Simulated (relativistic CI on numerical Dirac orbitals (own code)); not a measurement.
**Calculated levels, Db⁴⁹⁺**

These numbers are calculated, not measured: Dirac-Coulomb-Breit CI, orbitals from a KLI potential per configuration, model QED, unscaled Slater integrals (own radial code, finite nucleus).

Configuration list (outside the closed core [Ar] 3d10): 4s2 4p6 4d10 4f10, 4s2 4p6 4d9 4f11, 4s2 4p6 4d8 4f12, 4s2 4p6 4d10 4f9 5s, 4s2 4p5 4d10 4f11, 4s2 4p6 4d10 4f8 5s2, 4s2 4p4 4d10 4f12, 4s 4p6 4d10 4f11, 4s2 4p5 4d9 4f12, 4p6 4d10 4f12, 4s 4p6 4d9 4f12. Levels of other configurations are missing.

| No. | Configuration | Term | J | E (cm⁻¹) | % | Landé g | Lifetime (s) |
| --- | --- | --- | --- | --- | --- | --- | --- |
| 41 | 4s2 4p6 4d10 4f10 | 5I | 4 | 480060 | 27 | 0.999 | 2.28e-06 |
| 42 | 4s2 4p6 4d10 4f10 | 3I | 7 | 480551 | 31 | 1.045 | 2.87e-06 |
| 43 | 4s2 4p6 4d10 4f10 | 5F | 2 | 482327 | 59 | 1.042 | 2.81e-06 |
| 44 | 4s2 4p6 4d10 4f10 | 3K | 8 | 482447 | 38 | 1.025 | 2.89e-06 |
| 45 | 4s2 4p6 4d10 4f10 | 3F | 3 | 484024 | 45 | 1.052 | 7.42e-06 |
| 46 | 4s2 4p6 4d10 4f10 | 3P | 1 | 492046 | 51 | 1.044 | 4.77e-06 |
| 47 | 4s2 4p6 4d10 4f10 | 3G | 3 | 494756 | 39 | 0.986 | 2.56e-06 |
| 48 | 4s2 4p6 4d10 4f10 | 3D | 2 | 497287 | 29 | 1.167 | 4.72e-06 |
| 49 | 4s2 4p6 4d10 4f10 | 3M | 9 | 510712 | 79 | 1.023 | 4.63e-06 |
| 50 | 4s2 4p6 4d10 4f10 | 1D | 2 | 511532 | 25 | 1.101 | 4.00e-06 |
| 51 | 4s2 4p6 4d10 4f10 | 5G | 4 | 511770 | 55 | 1.170 | 2.23e-06 |
| 52 | 4s2 4p6 4d10 4f10 | 3H | 5 | 512384 | 50 | 1.014 | 1.43e-05 |
| 53 | 4s2 4p6 4d10 4f10 | 3F | 4 | 515489 | 30 | 1.185 | 4.28e-06 |
| 54 | 4s2 4p6 4d10 4f10 | 3H | 6 | 522088 | 47 | 1.011 | 4.80e-06 |
| 55 | 4s2 4p6 4d10 4f10 | 3P | 1 | 524752 | 55 | 1.004 | 5.82e-06 |
| 56 | 4s2 4p6 4d10 4f10 | 1L | 8 | 527994 | 40 | 1.027 | 6.76e-06 |
| 57 | 4s2 4p6 4d10 4f10 | 3F | 2 | 531790 | 37 | 0.862 | 3.18e-06 |
| 58 | 4s2 4p6 4d10 4f10 | 5D | 3 | 534180 | 36 | 1.224 | 4.26e-06 |
| 59 | 4s2 4p6 4d10 4f10 | 3K | 7 | 538241 | 38 | 0.986 | 6.06e-06 |
| 60 | 4s2 4p6 4d10 4f10 | 3I | 5 | 542959 | 36 | 1.002 | 4.54e-06 |
| 61 | 4s2 4p6 4d10 4f10 | 3I | 6 | 552532 | 41 | 1.041 | 5.23e-06 |
| 62 | 4s2 4p6 4d10 4f10 | 3P | 0 | 555067 | 72 |  | 5.66e-06 |
| 63 | 4s2 4p6 4d10 4f10 | 3F | 4 | 567740 | 39 | 1.051 | 3.62e-06 |
| 64 | 4s2 4p6 4d10 4f10 | 3H | 5 | 569376 | 50 | 1.064 | 4.40e-06 |
| 65 | 4s2 4p6 4d10 4f10 | 1N | 10 | 570977 | 83 | 1.009 | 9.98e-06 |
| 66 | 4s2 4p6 4d10 4f10 | 5D | 2 | 577536 | 49 | 1.364 | 2.33e-06 |
| 67 | 4s2 4p6 4d10 4f10 | 3F | 3 | 584635 | 53 | 1.003 | 4.41e-06 |
| 68 | 4s2 4p6 4d10 4f10 | 3K | 6 | 591831 | 50 | 1.008 | 3.15e-06 |
| 69 | 4s2 4p6 4d10 4f10 | 1L | 8 | 596702 | 52 | 1.024 | 8.82e-06 |
| 70 | 4s2 4p6 4d10 4f10 | 3H | 4 | 598894 | 41 | 0.933 | 5.29e-06 |

Energies count from the lowest computed level; lifetimes are radiative, by E1, M1, E2, M2 decay to levels of this space only.

The mean weight of the leading LS term, summed over parents, in these 30 levels is 46 %, and that of the leading jj configuration (from the same eigenvectors) 89 %, so jj coupling describes them better and the LS labels are nominal.

At this charge energies of transitions that change n are usually good to better than 1 %, and those within a shell (Δn = 0) to a few per cent.

LS names give the leading component of a level, which can be under half, so a name can repeat, a term be missing and a line seem to break the LS rules.

The calculation behind this needed 1.3 s of wall time on one thread (processor not recorded).
